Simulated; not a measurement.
Problem. All-electron atom: Th II in [Rn] 6d1 7s1 7p1 (not the ground configuration). Method: scalar-relativistic Kohn-Sham, PBEsol, spin-polarised, spherical densities, point nucleus; open shells are filled with parallel spins first (spin-orbit coupling, left out, can overturn this in heavy ions); computed with a radial shooting solver on a logarithmic mesh with Libxc functionals. Some entries of the table are withheld. Estimate them.

| orbital | occ. | eigenvalue (eV) | <r^2> (bohr^2) |
|---|---|---|---|
| 1s up | 1 | -110036.7 | 0.0002780 |
| 1s down | 1 | -110036.7 | 0.0002780 |
| 2s up | 1 | -20411.86 | 0.004168 |
| 2s down | 1 | -20411.84 | 0.004168 |
| 2p up | 3 | -17076.22 | 0.003690 |
| 2p down | 3 | -17076.19 | 0.003690 |
| 3s up | 1 | -5122.251 | 0.02671 |
| 3s down | 1 | -5122.235 | 0.02671 |
| 3p up | 3 | -4191.472 | 0.02844 |
| 3p down | 3 | -4191.455 | 0.02844 |
| 3d up | 5 | -3358.646 | 0.02364 |
| 3d down | 5 | -3358.625 | 0.02364 |
| 4s up | 1 | -1294.043 | 0.1241 |
| 4s down | 1 | -1294.015 | 0.1241 |
| 4p up | 3 | -989.8630 | 0.1443 |
| 4p down | 3 | -989.8343 | 0.1443 |
| 4d up | 5 | -675.1842 | 0.1582 |
| 4d down | 5 | -675.1513 | 0.1582 |
| 4f up | 7 | -338.1904 | 0.1610 |
| 4f down | 7 | -338.1557 | 0.1610 |
| 5s up | 1 | -291.9886 | 0.5428 |
| 5s down | 1 | -291.9072 | 0.5428 |
| 5p up | 3 | -199.2371 | 0.6911 |
| 5p down | 3 | -199.1539 | 0.6909 |
| 5d up | 5 | -99.6130 | 0.9800 |
| 5d down | 5 | -99.5119 | 0.9789 |
| 6s up | 1 | -54.7149 | 2.615 |
| 6s down | 1 | -54.3709 | 2.592 |
| 6p up | 3 | -32.0082 | 3.898 |
| 6p down | 3 | -31.4061 | 3.817 |
| 7s up | 1 | -11.4315 | 14.75 |
| 6d up | 1 | -10.9445 | 9.105 |
| 7s down | 0 | -9.7698 | 14.35 |
| 6d down | 0 | -9.6722 | 8.578 |
| 7p up | 1 | (1) | 23.80 |

Solution. 
(1) 7p up eigenvalue (eV): -6.9585

Cost: the calculation behind this took 0.39 s of wall time on one thread (processor not recorded).
